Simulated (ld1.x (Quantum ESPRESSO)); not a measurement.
**Pseudopotential generation for americium (Am): TM, PBE, scalar-relativistic.**

The input file (ld1.x (Quantum ESPRESSO) 7.5):

```
&input
   title='Am', zed=95., rel=1, dft='PBE', iswitch=3,
   config='[Rn] 5f7 6d0 7s2 7p0',
   nld=4, rlderiv=2.90, eminld=-6.0, emaxld=5.0, deld=0.02
 /
 &inputp
   pseudotype=2, tm=.true., lloc=0,
   nlcc=.false.,
   file_pseudopw='Am.UPF', file_wfcaegen='ae.wfc', file_wfcncgen='nc.wfc', file_beta='beta', file_chi='chi'
 /
4
6P  2  1   6.00   0.00  1.55  1.55  0.0
6D  3  2   0.00   0.00  2.65  2.65  0.0
5F  4  3   7.00   0.00  1.40  1.40  0.0
6S  1  0   2.00   0.00  1.75  1.75  0.0
 &test
   configts(1)='5f7 6s2 6p6 6d0 7s2 7p0'
 /
```

Command:

```bash
ld1.x < Am.in > Am.out
```

Resulting log (shortened: banner, matrices, multipoles, cross overlaps and the repeated all-electron block are left out):

```
Program LD1 v.7.5
     --------------------------- All-electron run ----------------------------

     Am
     scalar relativistic calculation

     atomic number is 95.00
     dft =PBE   lsd =0 sic =0 latt =0  beta=0.20 tr2=1.0E-14
     Exchange-correlation= PBE
                           (   1   4   3   4   0   0   0)
     mesh =1293 r(mesh) =  99.09937 a.u. xmin = -7.00 dx = 0.01250
     1 Ry =  13.60569312 eV, c = 137.03599908

     n l     nl                  e(Ry)          e(Ha)          e(eV)
     1 0     1S 1( 2.00)     -9235.9386     -4617.9693   -125661.3464
     2 0     2S 1( 2.00)     -1748.2430      -874.1215    -23786.0579
     2 1     2P 1( 6.00)     -1433.8176      -716.9088    -19508.0823
     3 0     3S 1( 2.00)      -445.8835      -222.9418     -6066.5541
     3 1     3P 1( 6.00)      -359.3517      -179.6758     -4889.2283
     4 0     4S 1( 2.00)      -115.6838       -57.8419     -1573.9585
     4 1     4P 1( 6.00)       -87.4805       -43.7403     -1190.2330
     3 2     3D 1(10.00)      -288.3902      -144.1951     -3923.7482
     5 0     5S 1( 2.00)       -25.9577       -12.9789      -353.1731
     5 1     5P 1( 6.00)       -17.1078        -8.5539      -232.7635
     4 2     4D 1(10.00)       -60.5103       -30.2551      -823.2840
     6 0     6S 1( 2.00)        -3.7355        -1.8678       -50.8242
     5 2     5D 1(10.00)        -8.1702        -4.0851      -111.1612
     4 3     4F 1(14.00)       -32.3897       -16.1949      -440.6844
     6 1     6P 1( 6.00)        -1.6801        -0.8400       -22.8589
     5 3     5F 1( 7.00)        -0.1859        -0.0929        -2.5292
     6 2     6D 1( 0.00)        -0.0864        -0.0432        -1.1752
     7 0     7S 1( 2.00)        -0.2849        -0.1425        -3.8767
     7 1     7P 1( 0.00)        -0.0688        -0.0344        -0.9367

     final scf error:  4.9E-15 reached in  30 iterations

     Etot =  -60780.850970 Ry,  -30390.425485 Ha, -826965.606050 eV

     Ekin =   72643.887273 Ry,   36321.943636 Ha,  988370.437497 eV
     Encl = -154940.636429 Ry,  -77470.318215 Ha,-2108074.751537 eV
     Eh   =   22516.897296 Ry,   11258.448648 Ha,  306357.994692 eV
     Exc  =   -1000.999110 Ry,    -500.499555 Ha,  -13619.286702 eV

     normalization and overlap integrals

     s(1S/1S) =  1.000000  <r> =   0.0130  <r2> =    0.0002  r(max) =   0.0076
     s(2S/2S) =  1.000000  <r> =   0.0545  <r2> =    0.0035  r(max) =   0.0460
     s(2P/2P) =  1.000000  <r> =   0.0513  <r2> =    0.0032  r(max) =   0.0396
     s(3S/3S) =  1.000000  <r> =   0.1408  <r2> =    0.0227  r(max) =   0.1298
     s(3P/3P) =  1.000000  <r> =   0.1459  <r2> =    0.0247  r(max) =   0.1331
     s(4S/4S) =  1.000000  <r> =   0.3038  <r2> =    0.1041  r(max) =   0.2890
     s(4P/4P) =  1.000000  <r> =   0.3288  <r2> =    0.1227  r(max) =   0.3115
     s(3D/3D) =  1.000000  <r> =   0.1329  <r2> =    0.0206  r(max) =   0.1090
     s(5S/5S) =  1.000000  <r> =   0.6257  <r2> =    0.4375  r(max) =   0.5967
     s(5P/5P) =  1.000000  <r> =   0.7066  <r2> =    0.5602  r(max) =   0.6677
     s(4D/4D) =  1.000000  <r> =   0.3405  <r2> =    0.1333  r(max) =   0.3154
     s(6S/6S) =  1.000000  <r> =   1.3851  <r2> =    2.1454  r(max) =   1.2632
     s(5D/5D) =  1.000000  <r> =   0.8242  <r2> =    0.7715  r(max) =   0.7472
     s(4F/4F) =  1.000000  <r> =   0.3338  <r2> =    0.1300  r(max) =   0.2715
     s(6P/6P) =  1.000000  <r> =   1.7453  <r2> =    3.4414  r(max) =   1.5237
     s(5F/5F) =  1.000000  <r> =   1.3660  <r2> =    2.4192  r(max) =   0.9595
     s(6D/6D) =  1.000000  <r> =   3.7456  <r2> =   17.6540  r(max) =   2.4501
     s(7S/7S) =  1.000000  <r> =   4.0790  <r2> =   18.9238  r(max) =   3.4336
     s(7P/7P) =  1.000000  <r> =   6.4154  <r2> =   47.5986  r(max) =   5.1224

     ------------------------ End of All-electron run ------------------------

     --------------------- Generating NC pseudopotential ---------------------

      Generating local pot.: lloc=0, matching radius rcloc =   1.7500

      Wfc   6P  rcut= 1.562  Using Troullier-Martins method

      Wfc   6D  rcut= 2.641  Using Troullier-Martins method

      Wfc   5F  rcut= 1.414  Using Troullier-Martins method

     ------------------- End of pseudopotential generation -------------------

     Computing logarithmic derivative in   2.90053

       Warning: n=3, l=1 expected 1 nodes, found 0
       Setting wfc to zero for this iteration
       (This warning will only be printed once per wavefunction)

     Computing logarithmic derivative in   2.90053
     Computing the partial wave expansion
       no projector for channel:   0
     R is outside the sphere for l=    1 j= 0.00
     R is outside the sphere for l=    2 j= 0.00
     R is outside the sphere for l=    3 j= 0.00

     ---------------------- Testing the pseudopotential ----------------------

     Am
     scalar relativistic calculation

     atomic number is 95.00   valence charge is 17.00
     dft =PBE   lsd =0 sic =0 latt =0  beta=0.20 tr2=1.0E-14
     mesh =1293 r(mesh) =  99.09937 xmin = -7.00 dx = 0.01250

     n l     nl             e AE (Ry)        e PS (Ry)    De AE-PS (Ry)
     4 3     5F   1( 7.00)       -0.18590       -0.18587       -0.00002
     1 0     6S   1( 2.00)       -3.73551       -3.73552        0.00001
     2 1     6P   1( 6.00)       -1.68010       -1.68011        0.00001
     3 2     6D   1( 0.00)       -0.08637       -0.08637       -0.00000
     2 0     7S   1( 2.00)       -0.28493       -0.30114        0.01620  !
     3 1     7P   1( 0.00)       -0.06885       -0.06885        0.00000

     eps = 3.0E-15  iter = 15

     Etot =  -60780.850970 Ry,  -30390.425485 Ha, -826965.606050 eV
     Etotps =  -165.541853 Ry,     -82.770926 Ha,   -2252.311646 eV

     Ekin =     107.730942 Ry,      53.865471 Ha,    1465.754137 eV
     Encl =    -347.438459 Ry,    -173.719230 Ha,   -4727.141055 eV
     Ehrt =     151.527811 Ry,      75.763906 Ha,    2061.640897 eV
     Ecxc =     -18.064382 Ry,      -9.032191 Ha,    -245.778433 eV
     Epseu=     -59.297765 Ry,     -29.648882 Ha,    -806.787191 eV

     ---------------------- End of pseudopotential test ----------------------
```

Generation and configuration tests took about 6.5 s on one core of a shared server CPU.
